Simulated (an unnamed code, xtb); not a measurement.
# Isomers of C2H6OSeSi in order of energy

3 gas-phase structures of C2H6OSeSi, from a drawn sample of its isomers (lower ones may exist). Each was relaxed with GFN2-xTB; where two conformers were screened, the lower at r2SCAN-D4/def2-SVP is listed:

A. `CC(=O)[SiH2][SeH]`, a singlet
B. `[SeH][SiH2][C@@H]1CO1`, a singlet
C. `C1O[SiH2]C[Se]1`, a singlet

Problem. Make a reasoned guess at their ranking by r2SCAN-D4/def2-SVP single-point energy.

Solution. Calculated order at r2SCAN-D4/def2-SVP: C (0.0), A (7.0), B (31.2) kcal/mol.

Energies above the lowest of each column, in kcal/mol; the last columns are at B3LYP-D3(BJ)/def2-SVP geometries:

```tsv
structure	GFN2-xTB	HF/STO-3G	r2SCAN-D4/def2-SVP	B3LYP-D3(BJ)/def2-SVP	CCSD(T)/def2-SVP + ΔMP2/def2-TZVPP
C	0.0	0.0	0.0	0.0	0.0
A	25.6	22.1	7.0	7.5	15.0
B	29.3	32.4	31.2	32.8	37.5
```

Every level run on C puts it lowest or level with the lowest. Flexible structures stand in one conformer each, not always the lowest. C keeps a small imaginary mode. The ΔMP2 step shifts differences by up to 10.2 kcal/mol, which makes them less sure. ΔMP2 is the change of the MP2 energy from the smaller to the larger basis.

Programs: unnamed code, xtb 6.7.1.

Wall time of the runs with 11 atoms in the input: unnamed code (15 runs), 0.4 to 98 s each. They ran on 2 threads of Intel Xeon Platinum 8259CL (Skylake/Cascade Lake). The times give a sense of scale. The hosts were shared, and the unnamed code was a development build.
